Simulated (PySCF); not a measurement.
The same groups moved round the core (norbornane mercapto+boryl). All species are isolated molecules in the gas phase. One relaxed conformer stands for each flexible species; it need not be the lowest. Strings in code marks are SMILES.

The LUMO from two functionals at the same geometries (PBE0-D3(BJ)/def2-SVP), both in PySCF: PBE-D3(BJ)/def2-TZVP and PBE0-D3(BJ)/def2-TZVP. 

| species | PBE-D3(BJ)/def2-TZVP (eV) |
|---|---|
| `S[C@@H]1[C@@H]2C[C@](B)(C1)CC2` | -2.36 |
| `C1C[C@]2(CC[C@@H]1[C@@H]2S)B` | -2.33 |
| `B[C@]12CC[C@](S)(CC1)C2` | -2.39 |
| `B[C@@H]1[C@H]2CC[C@]1(S)CC2` | -2.43 |
| `B[C@@H]1[C@@H]2CC[C@H]1[C@H](S)C2` | -2.48 |
| `[C@@H]1(B)C[C@]2(S)C[C@H]1CC2` | -2.41 |
| `B[C@@H]1C[C@@H]2C[C@H]1[C@H](S)C2` | -2.21 |
| `B[C@@H]1C[C@@H]2C[C@H]1C[C@@H]2S` | -2.30 |
| `B[C@@H]1C[C@@H]2C[C@]1(CC2)S` | -2.28 |
| `B[C@@H]1C[C@@H]2CC[C@H]1[C@@H]2S` | -2.21 |

Question: What does PBE0-D3(BJ)/def2-TZVP give for each?

Answer: 
- `S[C@@H]1[C@@H]2C[C@](B)(C1)CC2`: -1.35
- `C1C[C@]2(CC[C@@H]1[C@@H]2S)B`: -1.31
- `B[C@]12CC[C@](S)(CC1)C2`: -1.38
- `B[C@@H]1[C@H]2CC[C@]1(S)CC2`: -1.39
- `B[C@@H]1[C@@H]2CC[C@H]1[C@H](S)C2`: -1.45
- `[C@@H]1(B)C[C@]2(S)C[C@H]1CC2`: -1.40
- `B[C@@H]1C[C@@H]2C[C@H]1[C@H](S)C2`: -1.20
- `B[C@@H]1C[C@@H]2C[C@H]1C[C@@H]2S`: -1.28
- `B[C@@H]1C[C@@H]2C[C@]1(CC2)S`: -1.27
- `B[C@@H]1C[C@@H]2CC[C@H]1[C@@H]2S`: -1.21
Over these rows, drawn at random from the members with no instability flagged (it was tested for open shells, ions and some series alone), PBE minus PBE0-D3(BJ): mean -1.02 eV, from -1.04 eV to -1.00 eV.
